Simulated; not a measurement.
`[OH][Ga]([OH])[CH2]F` + H₂O → `[OH][Ga]([OH])[OH]` + `CF`  (formal hydrolysis of a Ga–C bond)

Computed with an electronic-structure code on PBE0-D4/def2-TZVP structures; ΔE is electronic, products minus reactants. CCSD(T)/CBS adds triple-zeta CCSD(T) − MP2 to the extrapolated MP2 energy (def2 sets, frozen cores). This one scheme is used for every species. Functionals use def2-TZVPP. B3LYP here is the variant with VWN-RPA as its local correlation; programs differ in this. For Ga outer-core shells are correlated without core-valence functions, which leaves a few kJ/mol of doubt a bond. Scalar relativity is left out up to krypton. One conformer a species, not always the lowest.

| level | ΔE (kcal/mol) | difference from CCSD(T)/CBS |
| --- | --- | --- |
| PBE-D4 | -15.9 | 2.0 |
| r2SCAN-D4 | -18.5 | -0.6 |
| B3LYP-D4 | -18.0 | -0.1 |
| ωB97M-V | -17.7 | 0.2 |
| B2PLYP | -19.8 | -1.9 |
| PBE | -16.5 | 1.4 |
| B3LYP | -18.8 | -0.9 |
| HF/def2-TZVPP | -23.6 | -5.7 |
| MP2/def2-TZVPP | -20.3 | -2.4 |
| SCS-MP2/def2-TZVPP | -21.1 | -3.2 |
| CCSD(T)/def2-TZVPP | -19.5 | -1.6 |
| HF/def2-QZVPP | -23.7 | -5.8 |
| MP2/def2-QZVPP | -19.4 | -1.5 |
| SCS-MP2/def2-QZVPP | -20.3 | -2.4 |
| MP2/CBS(def2) | -18.6 | -0.7 |
| CCSD/CBS(def2) | -18.2 | -0.3 |
| CCSD(T)/CBS | -17.9 | 0 |

Largest T1 diagnostic among the species: 0.014.

From PBE to PBE0 (25 % exact exchange), in def2-TZVPP and without D4, ΔE moves by −1.1 kcal/mol. The D4 term adds +0.8 kcal/mol with B3LYP and +0.5 kcal/mol with PBE0; it sums over pairs of atoms, weighted by their polarisabilities, and B3LYP, whose exchange is more repulsive, gets the larger term.

CCSD(T)/CBS has its own doubt, a few kJ/mol and more with outer-core shells, so smaller differences from it don't rank the levels.

Wall-clock times of runs on species here (3 to 9 atoms): PBE-D4/def2-TZVPP single point (4 runs), 0.25 to 2 s each on 2 to 4 threads; r2SCAN-D4/def2-TZVPP single point (4 runs), 0.45 to 3.8 s each on 2 to 4 threads; PBE0-D4/def2-TZVP vibrational analysis (3 runs), 0.8 to 92 s each on 2 threads; MP2/def2-QZVPP single point, 18 s on 4 threads. They ran on AMD EPYC 7R13 or Arm Neoverse V2 (where recorded). Some hosts were shared, so the times are rough. The program was a development build.
